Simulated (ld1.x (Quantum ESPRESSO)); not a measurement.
# Logarithmic derivatives: W, ultrasoft

- Element: W (Z = 74)
- Generator: ld1.x (Quantum ESPRESSO) 7.5
- Type: ultrasoft
- Functional: PBE
- Relativity: scalar-relativistic
- Frozen core: [Xe] 4f14
- Valence charge: 6
- Reference configuration: 5d4 6s2 6p0
- Partial waves: 6s (bound): rcut 2.30, rcutus 3.00 bohr; 6s channel at 0.95 Ry: rcut 2.30, rcutus 3.00 bohr; 6p (bound, empty): rcut 2.75, rcutus 3.15 bohr; 6p channel at 0.4 Ry: rcut 2.75, rcutus 3.15 bohr; 5d (bound): rcut 1.90, rcutus 2.20 bohr; 5d channel at 4.2 Ry: rcut 1.90, rcutus 2.20 bohr
- Local potential: all-electron potential smoothed inside 2.25 bohr (lloc = -1)
- Core correction: a·sin(br)/r model core, default radius (core density twice the valence density)
- Augmentation charge: built from norm-conserving waves at rcut, not smoothed further

The phase is arctan(r·u′/u) with u = r·R(r), unwrapped; energies in Ry, scanned from -2 to 5 Ry. A pole is an energy at which the radial function vanishes at the test radius. The pseudo phase is shifted by a multiple of π to meet the all-electron one at the reference energy, and phase errors are pseudo minus all-electron; the curves can meet again beyond the range given. Levels narrower than the energy grid can be missing from the lists of poles.

```
channel  radius (bohr)  reference energy (Ry)  poles, all-electron  poles, pseudo  unbroken range about the reference energy with phases within 0.05 rad  phase error 1 Ry above the reference energy (rad)
      s           3.41                  -0.42                 0.42     0.29, 0.42                                                              below 0.3                                             -3.142
      p           3.41                  -0.10                 1.44           1.47                                                              below 2.9                                             +0.001
      d           3.41                  -0.33          -0.14, 3.32    -0.13, 4.50                                                              below 0.5                                             +0.079
```

A Bessel basis up to 400 Ry misses an occupied level by 0.37 Ry, so cutoffs and ghosts were not judged.

Phases in the s channel:

```json
{"E (Ry)": "-2.00", "all-electron": "1.310", "pseudo": "1.309"}
{"E (Ry)": "-1.52", "all-electron": "1.236", "pseudo": "1.235"}
{"E (Ry)": "-1.04", "all-electron": "1.040", "pseudo": "1.039"}
{"E (Ry)": "-0.56", "all-electron": "-0.157", "pseudo": "-0.158"}
{"E (Ry)": "-0.08", "all-electron": "-1.358", "pseudo": "-1.358"}
{"E (Ry)": "0.40", "all-electron": "-1.566", "pseudo": "-4.707"}
{"E (Ry)": "0.88", "all-electron": "-1.666", "pseudo": "-4.808"}
{"E (Ry)": "1.36", "all-electron": "-1.758", "pseudo": "-4.898"}
{"E (Ry)": "1.84", "all-electron": "-1.899", "pseudo": "-5.036"}
{"E (Ry)": "2.32", "all-electron": "-2.310", "pseudo": "-5.412"}
{"E (Ry)": "2.80", "all-electron": "-3.778", "pseudo": "-6.811"}
{"E (Ry)": "3.28", "all-electron": "-4.380", "pseudo": "-7.490"}
{"E (Ry)": "3.76", "all-electron": "-4.542", "pseudo": "-7.668"}
{"E (Ry)": "4.24", "all-electron": "-4.618", "pseudo": "-7.749"}
{"E (Ry)": "4.72", "all-electron": "-4.664", "pseudo": "-7.799"}
```

Cost: the calculation behind this took 0.83 s of wall time on one thread (processor not recorded).
